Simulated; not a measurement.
Excited configurations of the astatine ion At16+: one electron is placed in a higher orbital outside [Xe] 4f14. The ground configuration is [Xe] 4f14 5d1. Method: Dirac Kohn-Sham, BLYP, spin-unpolarised, spherical densities, finite nucleus; open shells fill j = l - 1/2 first; Fermi nuclear charge, rms radius 5.5391 fm; computed with a radial shooting solver on a logarithmic mesh with Libxc functionals. Excitation = E - E(ground); binding = E(ion) - E, where the ion is the core of charge +17; n* = 17/sqrt(2 binding) in atomic units. These energies are relativistic, and a one-electron ion of charge +17 with no core already has n* below n in this formula (Dirac formula, point nucleus: 5f5/2 4.999, 6s1/2 5.993, 6p1/2 5.993, 6d3/2 5.997, 6f5/2 5.998, 7s1/2 6.993, 7p1/2 6.993, 7d3/2 6.997, 7f5/2 6.998). The quantum defect is therefore taken as that value minus n*, so that it holds no relativistic shift of the bare ion.

outer orbital,excitation (eV),binding (eV),n*,quantum defect,eigenvalue (eV),<r> (bohr)
5f5/2,94.274,241.46,4.035,0.963,-231.12,1.111
6s1/2,73.924,261.81,3.875,2.118,-253.46,1.363
6p1/2,94.830,240.90,4.040,1.953,-232.94,1.428
6d3/2,141.19,194.54,4.496,1.501,-187.80,1.659
6f5/2,182.82,152.91,5.071,0.927,-147.45,1.946
7s1/2,171.51,164.22,4.893,2.100,-159.67,2.147
7p1/2,182.21,153.52,5.061,1.932,-149.17,2.243
7d3/2,206.36,129.37,5.513,1.484,-125.48,2.557
7f5/2,228.95,106.78,6.068,0.930,-103.26,2.944

The Delta-SCF ionisation energy is 335.73 eV (NIST Atomic Spectra Database: 335 eV, theoretical). Self-interaction in the functional shifts the binding energies and quantum defects, so they are the method's values and not measured ones. Spin polarisation and multiplet splitting are left out, so open shells lie too high by an amount that depends on their filling.

Beside tabulated values, note that spin-unpolarised runs miss the spin-polarisation part of the exchange energy of open shells.

Cost: 11 timed runs behind this took 0.18 to 0.22 s of wall time each (median 0.2 s), on one thread (processor not recorded).
